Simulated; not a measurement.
Db+, 104 electrons, occupied as [Rn] 5f14 6d2 7s2.

Calculated with a radial shooting solver on a logarithmic mesh with Libxc functionals: Dirac Kohn-Sham, BLYP, spin-unpolarised, spherical densities, finite nucleus; open shells fill j = l - 1/2 first; Fermi nuclear charge, rms radius 5.96 fm (estimated from 0.836 A^(1/3) + 0.57 fm).

Energy parts (Ry):
| part | energy |
|---|---|
| total | -79441.1571 |
| kinetic | 106254.1378 |
| electron-nucleus | -213348.7240 |
| Hartree | 28890.4619 |
| exchange-correlation | -1237.0327 |

Orbitals (lengths in bohr, moments of r in powers of bohr; r(max) is where P^2 peaks):
orbital  occ.  eigenvalue (Ry)    r(max)      <r>
1s1/2       2        -11840.25  0.006218  0.01106
2s1/2       2        -2333.319   0.03911  0.04547
2p1/2       2        -2265.758   0.02654  0.03592
2p3/2       4        -1709.146   0.03734  0.04809
3s1/2       2        -613.4115    0.1115   0.1195
3p1/2       2        -581.2059    0.1021   0.1111
3p3/2       4        -448.6344    0.1232   0.1328
3d3/2       4        -398.0993   0.09368   0.1136
3d5/2       6        -373.6983   0.09902   0.1197
4s1/2       2        -168.5364    0.2470   0.2570
4p1/2       2        -153.1874    0.2417   0.2531
4p3/2       4        -116.4223    0.2809   0.2937
4d3/2       4        -92.34658    0.2671   0.2862
4d5/2       6        -86.03217    0.2777   0.2974
4f5/2       6        -54.32051    0.2295   0.2781
4f7/2       8        -52.51726    0.2340   0.2835
5s1/2       2        -40.80373    0.4975   0.5161
5p1/2       2        -34.23207    0.5050   0.5283
5p3/2       4        -24.28368    0.5814   0.6119
5d3/2       4        -14.68944    0.6088   0.6598
5d5/2       6        -13.24034    0.6319   0.6872
6s1/2       2         -6.70117     1.025    1.114
6p1/2       2         -4.61311     1.096    1.220
6p3/2       4         -2.94512     1.309    1.487
5f5/2       6         -2.41663    0.7160   0.8885
5f7/2       8         -2.17161    0.7311   0.9152
7s1/2       2         -0.96311     2.554    2.928
6d3/2       2         -0.81416     1.734    2.223
6d5/2       0         -0.71767     1.852    2.392

The highest occupied level is 6d3/2 at -11.077 eV. Summed over all electrons, <r^2> = 71.98 bohr^2, which gives a Langevin (diamagnetic) susceptibility term of -57 x 10^-6 cm^3/mol.

Run time: the run behind this took 0.22 s of wall time on one thread (processor not recorded).
